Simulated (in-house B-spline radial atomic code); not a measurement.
Ionisation energies along the 5-electron series, configuration [He] 2s2 2p1, as differences of self-consistent energies. NIST's values go from ground level to ground level; the uncertainty of those that are theory runs from under 0.1 % in few-electron ions to several per cent in heavy many-electron ones. Computed with a B-spline radial code for spherical atoms: non-relativistic Hartree-Fock, average of the configuration, point nuclei.

This level leaves out relativity, spin-orbit splitting included, which matters for heavy ions.

| ion | configuration after | ionisation energy (eV) | IE/(q+1)² (eV) | -ε less Coulomb ΔSCF (eV) | tabulated value (eV) | computed minus tabulated (eV) |
| --- | --- | --- | --- | --- | --- | --- |
| Hg75+ | [He] 2s2 | 20131.8 | 3.4854 | 0.69508 | 22580 | -2448 |
| Tl76+ | [He] 2s2 | ? | ? | ? | ? | ? |
| Pb77+ | [He] 2s2 | 21192.3 | 3.4833 | 0.69525 | 23940 | -2748 |
| Bi78+ | [He] 2s2 | 21732.8 | 3.4823 | 0.69533 | 24640 | -2907 |
| Po79+ | [He] 2s2 | ? | ? | ? | ? | ? |
| At80+ | [He] 2s2 | 22834.1 | 3.4803 | 0.69549 | 26090 | -3256 |
| Rn81+ | [He] 2s2 | 23395.0 | 3.4793 | 0.69557 | 26830 | -3435 |
| Fr82+ | [He] 2s2 | 23962.6 | 3.4784 | 0.69564 | 27590 | -3627 |
| Ra83+ | [He] 2s2 | 24537.1 | 3.4775 | 0.69571 | 28370 | -3833 |
| Ac84+ | [He] 2s2 | 25118.4 | 3.4766 | 0.69578 | 29160 | -4042 |
| Th85+ | [He] 2s2 | 25706.5 | 3.4757 | 0.69585 | 29970 | -4264 |
| Pa86+ | [He] 2s2 | 26301.3 | 3.4749 | 0.69592 | 30800 | -4499 |
| U87+ | [He] 2s2 | 26903.0 | 3.474 | 0.69599 | 31640 | -4737 |
| Np88+ | [He] 2s2 | 27511.5 | 3.4732 | 0.69605 | 32500 | -4988 |
| Pu89+ | [He] 2s2 | 28126.8 | 3.4724 | 0.69612 | 33400 | -5273 |
| Am90+ | [He] 2s2 | 28748.9 | 3.4717 | 0.69618 | 34300 | -5551 |
| Cm91+ | [He] 2s2 | 29377.8 | 3.4709 | 0.69624 | 35200 | -5822 |
| Bk92+ | [He] 2s2 | 30013.5 | 3.4702 | 0.6963 | 36200 | -6187 |
| Cf93+ | [He] 2s2 | 30656.0 | 3.4694 | 0.69636 | 37100 | -6444 |
| Es94+ | [He] 2s2 | ? | ? | ? | ? | ? |
| Fm95+ | [He] 2s2 | 31961.4 | 3.468 | 0.69647 | 39100 | -7139 |
| Md96+ | [He] 2s2 | 32624.3 | 3.4674 | 0.69653 | 40100 | -7476 |

Task: Fill in the row of Tl76+.

Result: ionisation energy (eV): 20658.6; IE/(q+1)² (eV): 3.4843; -ε less Coulomb ΔSCF (eV): 0.69517; tabulated value (eV): 23250; computed minus tabulated (eV): -2591.

Task: Fill in the row of Po79+.

Result: ionisation energy (eV): 22280.0; IE/(q+1)² (eV): 3.4813; -ε less Coulomb ΔSCF (eV): 0.69541; tabulated value (eV): 25360; computed minus tabulated (eV): -3080.

Task: Fill in the row of Es94+.

Result: ionisation energy (eV): 31305.3; IE/(q+1)² (eV): 3.4687; -ε less Coulomb ΔSCF (eV): 0.69642; tabulated value (eV): 38100; computed minus tabulated (eV): -6795.

Time and hardware: 44 timed runs behind this took 0.01 to 0.05 s of wall time each (median 0.02 s), on one thread (processor not recorded).
